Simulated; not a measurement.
Values are calculated unless marked as measured or tabulated.
Lu, configuration [Xe] 4f14 5d1 6s2. Level of theory: Dirac Kohn-Sham, BP86, spin-unpolarised, spherical densities, point nucleus; open shells are shared between the two j in proportion to 2j + 1 (a radial shooting solver on a logarithmic mesh with Libxc functionals).

Unscreened Slater integrals over Kohn-Sham orbitals (cm^-1). Large and small components are both included. Empty in this configuration: 6p1/2.

integral          value
F0(5d5/2,5d5/2)   68422
F2(5d5/2,5d5/2)   32084
F4(5d5/2,5d5/2)   20165
F0(5d5/2,5d3/2)   70362
F2(5d5/2,5d3/2)   33066
G2(5d5/2,5d3/2)   33034
G4(5d5/2,5d3/2)   20795
F0(5d5/2,6s1/2)   59177
G2(5d5/2,6s1/2)   22530
F0(5d5/2,4f7/2)   94895
F2(5d5/2,4f7/2)   17779
F4(5d5/2,4f7/2)  8049.2
G1(5d5/2,4f7/2)  8377.9
G3(5d5/2,4f7/2)  6331.0
G5(5d5/2,4f7/2)  4708.4
F0(5d5/2,6p1/2)   47551
G3(5d5/2,6p1/2)   11309
F0(5d3/2,5d3/2)   72451
F2(5d3/2,5d3/2)   34210
F0(5d3/2,6s1/2)   60310
G2(5d3/2,6s1/2)   21838
F0(5d3/2,4f7/2)   99741
F2(5d3/2,4f7/2)   19711
G3(5d3/2,4f7/2)  7225.2
G5(5d3/2,4f7/2)  5364.8
F0(5d3/2,6p1/2)   48135
G1(5d3/2,6p1/2)   16252
F0(6s1/2,6s1/2)   54619
F0(6s1/2,4f7/2)   71802
G3(6s1/2,4f7/2)  2144.2
F0(6s1/2,6p1/2)   45593
G1(6s1/2,6p1/2)   27690
F0(4f7/2,4f7/2)  282190
F2(4f7/2,4f7/2)  131730
F4(4f7/2,4f7/2)   82216
F6(4f7/2,4f7/2)   59030
F0(4f7/2,6p1/2)   53547
G4(4f7/2,6p1/2)  991.63
F0(6p1/2,6p1/2)   40200

Timing: the run behind this took 0.22 s on one thread of Arm Neoverse V2. The host was shared with other jobs.
